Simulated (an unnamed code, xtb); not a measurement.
# C5H6N2OS: 6 structures ranked

6 gas-phase structures of C5H6N2OS, from a drawn sample of its isomers (lower ones may exist). Each was relaxed with GFN2-xTB; where two conformers were screened, the lower at r2SCAN-D4/def2-SVP is listed:

A. `C=C(OC)c1cnsn1`, a singlet
B. `COc1ccc[n+]([S-])n1`, a singlet
C. `CC(=S)Oc1cn[nH]c1`, a singlet
D. `NCC1=CC(=S)N=CO1`, a singlet
E. `Cc1ncoc1C(N)=S`, a singlet
F. `CC(=O)c1nnc(C)s1`, a singlet

Problem. Estimate their order in r2SCAN-D4/def2-SVP energy at these geometries, lowest first.

Solution. Calculated order at r2SCAN-D4/def2-SVP: E (0.000), F (0.768), D (1.240), C (1.496), A (1.675), B (1.999) eV.

Energies above the lowest of each column, in eV; the last columns are at PBE-D3(BJ)/def2-SVP geometries and were run for some of them only (a dash: not run or not comparable):

```json
{"structure": "E", "GFN2-xTB": "0.000", "HF/STO-3G": "0.382", "r2SCAN-D4/def2-SVP": "0.000", "PBE-D3(BJ)/def2-SVP": "0.000", "CCSD(T)/def2-SVP + ΔMP2/def2-TZVPP": "0.000"}
{"structure": "F", "GFN2-xTB": "0.751", "HF/STO-3G": "0.000", "r2SCAN-D4/def2-SVP": "0.768", "PBE-D3(BJ)/def2-SVP": "0.681", "CCSD(T)/def2-SVP + ΔMP2/def2-TZVPP": "0.462"}
{"structure": "D", "GFN2-xTB": "1.154", "HF/STO-3G": "1.286", "r2SCAN-D4/def2-SVP": "1.240", "PBE-D3(BJ)/def2-SVP": "–", "CCSD(T)/def2-SVP + ΔMP2/def2-TZVPP": "–"}
{"structure": "C", "GFN2-xTB": "0.929", "HF/STO-3G": "1.267", "r2SCAN-D4/def2-SVP": "1.496", "PBE-D3(BJ)/def2-SVP": "–", "CCSD(T)/def2-SVP + ΔMP2/def2-TZVPP": "–"}
{"structure": "A", "GFN2-xTB": "1.057", "HF/STO-3G": "0.954", "r2SCAN-D4/def2-SVP": "1.675", "PBE-D3(BJ)/def2-SVP": "–", "CCSD(T)/def2-SVP + ΔMP2/def2-TZVPP": "–"}
{"structure": "B", "GFN2-xTB": "0.906", "HF/STO-3G": "2.210", "r2SCAN-D4/def2-SVP": "1.999", "PBE-D3(BJ)/def2-SVP": "–", "CCSD(T)/def2-SVP + ΔMP2/def2-TZVPP": "–"}
```

CCSD(T)/def2-SVP + ΔMP2/def2-TZVPP puts E lowest of those it was run on; HF/STO-3G picks F. Some further structures that were screened fall inside this span and aren't listed. Flexible structures stand in one conformer each, not always the lowest. Frequencies (GFN2-xTB) were run for E, F alone. ΔMP2 is the change of the MP2 energy from the smaller to the larger basis.

Over these structures GFN2-xTB departs from r2SCAN-D4/def2-SVP by 0.362 eV on average once a common shift is removed. The r2SCAN-D4/def2-SVP energy: about 2.2 s on a shared host (unnamed code).

Hardware for the timed runs behind this: 4 threads of Arm Neoverse V2. The machines were shared with other jobs. The unnamed code was a development build.
